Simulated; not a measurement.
All-electron atom: Sm I in [Xe] 4f6 6s2. Calculated with a radial shooting solver on a logarithmic mesh with Libxc functionals: scalar-relativistic Kohn-Sham, BLYP, spin-unpolarised, spherical densities, point nucleus.

Unscreened Slater integrals over Kohn-Sham orbitals (hartree).

\begin{tabular}{lr}
integral & value \\ \hline
F0(4f,4f) & 0.93906 \\
F2(4f,4f) & 0.42745 \\
F4(4f,4f) & 0.26481 \\
F6(4f,4f) & 0.18960 \\
F0(4f,6s) & 0.27388 \\
G3(4f,6s) & 0.011152 \\
F0(4f,5p) & 0.63505 \\
F2(4f,5p) & 0.22890 \\
G2(4f,5p) & 0.13455 \\
G4(4f,5p) & 0.10016 \\
F0(4f,5s) & 0.71703 \\
G3(4f,5s) & 0.15082 \\
F0(6s,6s) & 0.21001 \\
F0(6s,5p) & 0.26461 \\
G1(6s,5p) & 0.018548 \\
F0(6s,5s) & 0.26837 \\
G0(6s,5s) & 0.0095871 \\
F0(5p,5p) & 0.54186 \\
F2(5p,5p) & 0.29026 \\
F0(5p,5s) & 0.58332 \\
G1(5p,5s) & 0.38730 \\
F0(5s,5s) & 0.63840 \\
\end{tabular}

Derived for the open shells (J is the average intra-shell exchange parameter used in DFT+U). 4f: F4/F2 = 0.620, F6/F2 = 0.444, J = (286 F2 + 195 F4 + 250 F6)/6435 = 0.03439 hartree.

The run behind this needed 0.19 s of wall time on one thread (processor not recorded).
